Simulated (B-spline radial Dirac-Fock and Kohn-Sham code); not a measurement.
# Scattering functions of Lr⁶⁺

System: Lr⁶⁺ in the configuration [Rn] 5f11.

Input of the calculation (task.json; shells as n, l, electrons):

```json
{"items": [{
  "Z": 103,
  "q": 6,
  "cfg": [[1, 0, 2], [2, 0, 2], [2, 1, 6], [3, 0, 2], [3, 1, 6], [3, 2, 10], [4, 0, 2], [4, 1, 6], [4, 2, 10], [4, 3, 14], [5, 0, 2], [5, 1, 6], [5, 2, 10], [5, 3, 11], [6, 0, 2], [6, 1, 6]],
  "A": 266,
  "rrms": 5.9465,
  "do": ["scatter"],
  "s": [0.0, 0.05, 0.1, 0.15, 0.2, 0.25, 0.3, 0.35, 0.4, 0.45, 0.5, 0.6, 0.7, 0.8, 0.9, 1.0, 1.1, 1.2, 1.4, 1.6, 1.8, 2.0, 2.5, 3.0, 3.5, 4.0, 5.0, 6.0],
  "pz": [0, 0.1, 0.2, 0.3, 0.4, 0.5, 0.6, 0.8, 1.0, 1.2, 1.4, 1.6, 1.8, 2.0, 2.5, 3.0, 4.0, 5.0, 7.0, 10.0, 15.0, 20.0, 30.0, 40.0, 60.0, 100.0],
  "hv_scatter": [1000, 2000, 10000, 17479.3, 20000, 50000, 500000, 1000000]
}]}
```

Command: `python xray_run.py task.json out`

Method: Dirac-Fock densities. Computed with an atomic code on a B-spline grid. f₀ is the Fourier transform of the spherical electron density, S the Waller-Hartree incoherent function, and s = sin θ/λ. The electron scattering factor follows from the Mott-Bethe formula f_e = 0.023934 Å⁻¹·(Z − f₀)/s².

```
s (Å⁻¹)      f₀       S  f_e (Å)
      0  97.000   0.000        –
   0.05  96.309   0.692   64.052
    0.1  94.316   2.568   20.784
   0.15  91.235   5.159   12.515
    0.2  87.369   7.990    9.353
   0.25  83.047  10.776    7.641
    0.3  78.568  13.432    6.497
   0.35  74.163  15.974    5.634
    0.4  69.988  18.423    4.938
   0.45  66.126  20.774    4.358
    0.5  62.603  23.011    3.867
    0.6  56.523  27.140    3.090
    0.7  51.514  30.912    2.515
    0.8  47.313  34.428    2.083
    0.9  43.724  37.711    1.752
      1  40.610  40.771    1.493
    1.1  37.871  43.633    1.288
    1.2  35.425  46.309    1.123
    1.4  31.167  51.060    0.877
    1.6  27.495  54.957    0.706
    1.8  24.281  58.144    0.581
      2  21.518  60.869    0.488
    2.5  16.606  66.674    0.331
      3  13.904  71.609    0.237
    3.5  12.194  75.672    0.177
      4  10.725  78.843    0.138
      5   8.063  83.245    0.091
      6   6.228  86.229    0.064
```

f₀ starts at the number of electrons, 97, and has fallen to half at s ≈ 0.77 Å⁻¹. The sum of ⟨r²⟩ over the electrons is 37.84 bohr². For an ion f_e diverges as s goes to zero, because of the net charge.
